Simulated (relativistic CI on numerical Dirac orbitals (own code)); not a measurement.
What each ingredient does to the levels of Fr22+

Base calculation: Dirac-Coulomb-Breit CI, separate exchange-only KLI orbitals for each configuration, model QED (radiative potential, 1s self-energy scaled to tabulated hydrogen-like ionisation energies), unscaled Slater integrals.

CI space (outside the closed core [Kr] 4d10): 4f14 5s2 5p3, 4f14 5s 5p4, 4f14 5s2 5p2 5d, 4f14 5s 5p3 5d, 4f14 5s2 5p2 5f, 4f13 5s2 5p4, 4f14 5s 5p3 5f, 4f14 5s2 5p2 5g, 4f14 5p4 5d, 4f14 5s2 5p2 6s, 4f14 5s 5p2 5d2, 4f14 5s 5p3 5g, 4f14 5s2 5p 5d 5f, 4f14 5s2 5p2 6p, 4f13 5s2 5p3 5d, 4f14 5p4 6s, 4f14 5s 5p3 6s, 4f14 5s2 5p2 6d, 4f14 5s 5p2 5d 6s, 4f14 5s2 5p 5f 6s, 4f14 5p5, 4f13 5p6, 4f14 5s2 5p 5d2, 4f14 5s2 5d3, 4f14 5s 5p 5d3, 4f14 5s2 5d2 5f, 4f14 5s 5p 5d2 5f, 4f14 5p3 5d2, 4f14 5p2 5d3, 4f14 5p2 5d2 5f, 4f13 5p4 5d2, 4f14 5s2 5p 5f2, 4f14 5s2 5d 5f2, 4f14 5s 5p 5d 5f2, 4f14 5s2 5f3, 4f14 5s 5p 5f3, 4f14 5s2 5p 5d 6s, 4f14 5s2 5d2 6s, 4f14 5s 5p 5d2 6s, 4f14 5s2 5d 5f 6s, 4f14 5s 5p 5d 5f 6s, 4f14 5p4 5f, 4f13 5p5 5f, 4f14 5s 5p2 5d 5f, 4f14 5p2 5d 5f2, 4f14 5s2 5p 6s2, 4f14 5s2 5d 6s2, 4f14 5s 5p 5d 6s2, 4f14 5s2 5f 6s2, 4f14 5s 5p 5f 6s2. Double excitations out of closed p, d and f shells are left out; levels of such configurations are missing from the list, as are those of other unlisted configurations, and high levels can miss mixing partners. These lack a partner that the ground configuration has and come out too high: 4f13 5s2 5p3 5d, 4f14 5s2 5p2 5g, 4f14 5s 5p3 5g, 4f14 5s2 5p2 6p, 4f14 5s2 5p2 6d.

The lowest level and the first level of each name with at least 55 % of one term (blank where a level has no safe partner in the second run):

| Level | Base (cm⁻¹) | Shift (cm⁻¹) |
| --- | --- | --- |
| 4f14 5s2 5p3 2P°_3/2 | 0 | 0 |
| 4f14 5s2 5p3 2D°_5/2 | 360226 | -106 |
| 4f14 5s2 5p3 2P°_1/2 | 391706 | -121 |
| 4f14 5s 5p4 2S_1/2 | 855663 | -150 |
| 4f14 5s2 5p2 5d 4D_1/2 | 1038543 | -335 |
| 4f14 5s2 5p2 5d 2G_9/2 | 1127121 | -332 |
| 4f13 5s2 5p4 4G°_11/2 | 1340612 | +15167 |
| 4f13 5s2 5p4 2D°_3/2 | 1344540 | +15210 |
| 4f13 5s2 5p4 4D°_1/2 | 1405703 | +16309 |
| 4f14 5s2 5p2 5d 4F_9/2 | 1477830 | -274 |

At this charge energies of transitions that change n are usually good to better than 1 %, and those within a shell (Δn = 0) to a few per cent.

**Question.** One thing was changed in a second run, which moved the levels as shown. Which?
A. QED terms removed
B. configuration mixing switched off
C. Breit term removed
D. P86 correlation estimate
E. one mean potential for all configurations

**Answer.** E. One mean potential for all configurations. One potential for all configurations removes the relaxation of the orbitals, which moves whole configurations and changes the integrals a little.

LS names give the leading component of a level, which can be under half, so a name can repeat, a term be missing and a line seem to break the LS rules.

Run times: of two timed runs behind this, the shorter took 15 s of wall time and the longer 21 s, on one thread of Intel Xeon Platinum 8259CL (Skylake/Cascade Lake). The hosts were shared, so the times are rough.
